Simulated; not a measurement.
All-electron atom: Nb in [Kr] 4d4 5s1 (the NIST ground configuration).

All-electron calculation, Dirac Kohn-Sham, PBE, spin-unpolarised, spherical densities, point nucleus; open shells fill j = l - 1/2 first. Program: a radial shooting solver on a logarithmic mesh with Libxc functionals.

Energy parts (eV):
| part | energy |
|---|---|
| total | -103950.879 |
| kinetic | 107605.950 |
| electron-nucleus | -251047.562 |
| Hartree | 42725.677 |
| exchange-correlation | -3234.944 |

Orbitals (lengths in bohr, moments of r in powers of bohr; <r^-3> diverges for s and p1/2; r(90%) holds 90 % of the orbital's charge):
| orbital | occ. | eigenvalue (eV) | r(90%) | <r> | <r^-3> | small-component weight |
|---|---|---|---|---|---|---|
| 1s1/2 | 2 | -18799.72 | 0.0646 | 0.03609 | - | 2.23e-02 |
| 2s1/2 | 2 | -2628.939 | 0.244 | 0.1577 | - | 4.56e-03 |
| 2p1/2 | 2 | -2412.527 | 0.220 | 0.1346 | - | 4.56e-03 |
| 2p3/2 | 4 | -2316.747 | 0.226 | 0.1391 | 2211 | 4.42e-03 |
| 3s1/2 | 2 | -438.5245 | 0.655 | 0.4430 | - | 1.20e-03 |
| 3p1/2 | 2 | -357.0512 | 0.664 | 0.4386 | - | 1.15e-03 |
| 3p3/2 | 4 | -341.5383 | 0.679 | 0.4491 | 362.6 | 1.11e-03 |
| 3d3/2 | 4 | -197.7157 | 0.691 | 0.4310 | 52.16 | 9.93e-04 |
| 3d5/2 | 6 | -194.8281 | 0.696 | 0.4345 | 49.85 | 9.81e-04 |
| 4s1/2 | 2 | -58.2334 | 1.69 | 1.160 | - | 2.60e-04 |
| 4p1/2 | 2 | -35.8156 | 1.91 | 1.283 | - | 2.15e-04 |
| 4p3/2 | 4 | -33.7220 | 1.96 | 1.314 | 48.98 | 2.06e-04 |
| 5s1/2 | 1 | -3.9556 | 5.63 | 3.738 | - | 2.67e-05 |
| 4d3/2 | 4 | -3.0606 | 3.72 | 2.206 | 2.888 | 8.67e-05 |
| 4d5/2 | 0 | -2.9072 | 3.79 | 2.242 | 2.714 | 8.45e-05 |
| 5p1/2 | 0 | -1.1579 | 8.39 | 5.383 | - | 1.22e-05 |
| 5p3/2 | 0 | -1.0728 | 8.64 | 5.546 | 1.977 | 1.15e-05 |

The highest occupied level is 4d3/2 at -3.061 eV. The density falls to 0.001 e/bohr^3 at r = 4.82 bohr.

Run time: the run behind this took 0.11 s (wall time) on one thread (processor not recorded).
